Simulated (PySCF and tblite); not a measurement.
Values are calculated unless marked as measured or tabulated.
## Pyramidal inversion: stationary points, barriers and rates

System: C₂H₁₂AlNSSi, numbered as in [CH3:1][S+:2]([CH3:3])[AlH2-:4][NH:5][SiH3:6].

Motion: pyramidal inversion at S2. Geometries: GFN2-xTB; energies: PBE0/pcSseg-1 + D3(BJ), IEF-PCM methanol; zero-point and thermal terms from GFN2-xTB harmonic modes (soft modes blended into free rotors). Rates follow Eyring's equation with the number of equivalent paths and no tunnelling. Shieldings: GIAO at the same DFT level; methyl-like tops are averaged, other torsions stay as in the two minima; line shapes leave out couplings; of unlike H on one atom, [a] is the less shielded. Programs: tblite and PySCF.

```json
{"point": "start", "symmetry": "C1", "E(GFN2) kcal/mol": "0.0", "E(DFT) kcal/mol": "0.0", "ZPE change kcal/mol": "0.00", "lowest mode cm⁻¹": "54", "dipole D": "4.14"}
{"point": "saddle", "symmetry": "Cs", "E(GFN2) kcal/mol": "8.9", "E(DFT) kcal/mol": "14.4", "ZPE change kcal/mol": "-0.53", "lowest mode cm⁻¹": "115i", "dipole D": "5.07"}
{"point": "end", "symmetry": "C1", "E(GFN2) kcal/mol": "0.0", "E(DFT) kcal/mol": "0.0", "ZPE change kcal/mol": "0.00", "lowest mode cm⁻¹": "54", "dipole D": "4.14"}
```

| Property | Result |
| --- | --- |
| Electronic barrier | 14.4 kcal/mol |
| Barrier with zero-point energy | 13.9 kcal/mol |
| ΔH‡ (298 K) | 13.7 kcal/mol |
| ΔS‡ (298 K, symmetry apart) | -0.5 cal/(mol K) |
| Paths | 1 equivalent path |
| End point | the same structure with atoms interchanged, or its mirror image |
| Mean lifetime of the start against this motion at 298 K | 2.3 ms |
| Launched as | `OMP_NUM_THREADS=1 python ens_run.py task.json out` |

| T/K | ΔG‡ kcal/mol | k s⁻¹ |
| --- | --- | --- |
| 200 | 13.8 | 0.0035 |
| 250 | 13.8 | 4.3 |
| 298 | 13.9 | 431 |
| 350 | 13.9 | 1.5×10⁴ |
| 400 | 14.0 | 1.9×10⁵ |

ΔG and ΔG‡ leave out symmetry numbers and mirror images; rates count paths: 1 out.

Sites that the motion interchanges:

| nucleus | site | ppm | scale |
| --- | --- | --- | --- |
| ¹H | H on Al4 [a] | 4.00 | δ against TMS |
| ¹H | H on Al4 [b] | 3.83 | δ against TMS |

| nucleus | sites | ¹H MHz | spread Hz | coalescence K | k there s⁻¹ |
| --- | --- | --- | --- | --- | --- |
| ¹H | H on Al4 [a] / H on Al4 [b] | 270 | 44 | 281 | 98 |
| ¹H | H on Al4 [a] / H on Al4 [b] | 500 | 82 | 288 | 181 |
| ¹H | H on Al4 [a] / H on Al4 [b] | 600 | 98 | 290 | 218 |
